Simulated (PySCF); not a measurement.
C₄H₁₆Ga₂N₂, neutral, multiplicity 1.

```xyz
24

Ga     0.0000     0.0000     1.4886
Ga     0.0000     0.0000    -1.4886
N      1.3960     0.0000     0.0000
H      2.0070    -0.8181     0.0000
H      2.0070     0.8181     0.0000
C      0.0000     1.7843     2.3631
H     -0.8884     1.9204     3.0014
H      0.0000     2.5908     1.6107
H      0.8884     1.9204     3.0014
C      0.0000    -1.7843     2.3631
H     -0.8884    -1.9204     3.0014
H      0.8884    -1.9204     3.0014
H      0.0000    -2.5908     1.6107
N     -1.3960     0.0000     0.0000
H     -2.0070    -0.8181     0.0000
H     -2.0070     0.8181     0.0000
C      0.0000     1.7843    -2.3631
H     -0.8884     1.9204    -3.0014
H      0.8884     1.9204    -3.0014
H      0.0000     2.5908    -1.6107
C      0.0000    -1.7843    -2.3631
H     -0.8884    -1.9204    -3.0014
H      0.0000    -2.5908    -1.6107
H      0.8884    -1.9204    -3.0014
```
Charge 0, spin multiplicity 1.

Geometry: B3LYP-D3(BJ)/def2-SVP. The isomer is the one that the SMILES or the coordinates give; other isomers of the formula were not compared. Other conformers were not sampled.

Level of theory: PySCF with HF/pcSseg-1. Non-relativistic, no solvent.

Computed absolute GIAO shielding of each atom: isotropic value and principal components (ppm):
```
atom  σ(iso)     σ11     σ22     σ33   span
----  ------  ------  ------  ------  -----
Ga1   1574.3  1448.0  1474.2  1800.7  352.7
Ga2   1574.3  1448.0  1474.2  1800.7  352.7
N3     248.2   247.0   248.4   249.1    2.2
H4      31.5    25.5    26.0    42.9   17.5
H5      31.5    25.5    26.0    42.9   17.5
C6     201.7   197.7   202.6   204.9    7.2
H7      32.1    26.8    28.3    41.2   14.4
H8      32.1    26.0    31.2    39.1   13.1
H9      32.1    26.8    28.3    41.2   14.4
C10    201.7   197.7   202.6   204.9    7.2
H11     32.1    26.8    28.3    41.2   14.4
H12     32.1    26.8    28.3    41.2   14.4
H13     32.1    26.0    31.2    39.1   13.1
N14    248.2   247.0   248.4   249.1    2.2
H15     31.5    25.5    26.0    42.9   17.5
H16     31.5    25.5    26.0    42.9   17.5
C17    201.7   197.7   202.6   204.9    7.2
H18     32.1    26.8    28.3    41.2   14.4
H19     32.1    26.8    28.3    41.2   14.4
H20     32.1    26.0    31.2    39.1   13.1
C21    201.7   197.7   202.6   204.9    7.2
H22     32.1    26.8    28.3    41.2   14.4
H23     32.1    26.0    31.2    39.1   13.1
H24     32.1    26.8    28.3    41.2   14.4
```
